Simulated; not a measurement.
**A barrier at the coupled-cluster level**

Start structure (C$_{3}$H$_{10}$Si, singlet), relaxed at PBE0-D4/def2-TZVP:

Si1  (0.595, -1.040, 1.172)
C2  (-0.442, -0.082, -0.076)
C3  (0.094, -0.270, -1.492)
C4  (-0.526, 1.395, 0.298)
H5  (0.464, 1.862, 0.283)
H6  (0.044, -0.887, 2.547)
H7  (1.994, -0.527, 1.167)
H8  (0.626, -2.490, 0.832)
H9  (-1.451, -0.512, -0.026)
H10  (-0.528, 0.263, -2.219)
H11  (1.110, 0.126, -1.584)
H12  (0.121, -1.322, -1.786)
H13  (-1.155, 1.942, -0.412)
H14  (-0.946, 1.542, 1.296)
(Å)

The step: C₃H₁₀Si (CC(C)[SiH3]) → C₃H₆ (C=CC) + SiH₄; bonds formed: Si1–H5; bonds broken: Si1–C2, C4–H5. Program: an electronic-structure code. Basis: def2-TZVPP and def2-QZVPP. Cores are frozen in the correlated methods. Extrapolation: Hartree–Fock as exp(−7.88 √X), correlation as X^−2.97. Energies below are by CCSD(T) at an estimated basis limit (MP2 extrapolated from triple and quadruple zeta, plus CCSD(T) − MP2 in triple zeta).

Question: What are the electronic barrier and the energy of the step, from the start structure to the end structure? (Judge from chemistry; the value comes from the calculation.)

Answer: Computed: Barrier 3.603 eV; step energy 1.180 eV (uphill); reverse barrier, their difference, 2.424 eV. Barrier and step energy count from the start structure, the reverse barrier from the end structure.

The saddle point: One imaginary mode of 1087i cm⁻¹.
| pair | start (Å) | saddle (Å) | end (Å) |
| --- | --- | --- | --- |
| Si1–H5 | 3.04 | 1.61 | 1.48 |
| Si1–C2 | 1.88 | 2.20 | 3.64 |
| C4–H5 | 1.09 | 1.59 | 3.30 |

Zero-point energy (harmonic, PBE0-D4): ZPE is 3.212 eV at the start and 3.091 eV at the saddle, so the barrier goes from 3.603 to 3.482 eV.

First-order rate constant out of the start structure at 498 K by transition-state theory, with harmonic vibrational free energies alone and no tunnelling: ΔA‡ = 3.532 eV, so k = (kB T/h) exp(−ΔA‡/kB T) ≈ 10^-23 s⁻¹ (an order of magnitude at best: rotation, the number of equivalent paths and anharmonicity are left out).

T1 diagnostic: at most 0.016.

For scale, one of the runs: CCSD(T)/def2-TZVPP, 275 basis functions, launched by `dft run in.yaml --threads 4 --pin off --events-out ev --progress --plain --max-ram 9574MiB`. The run took 2.9 min on 4 CPU threads of an Arm Neoverse V2 (shared host), with 7.4 GiB of host memory at its peak.
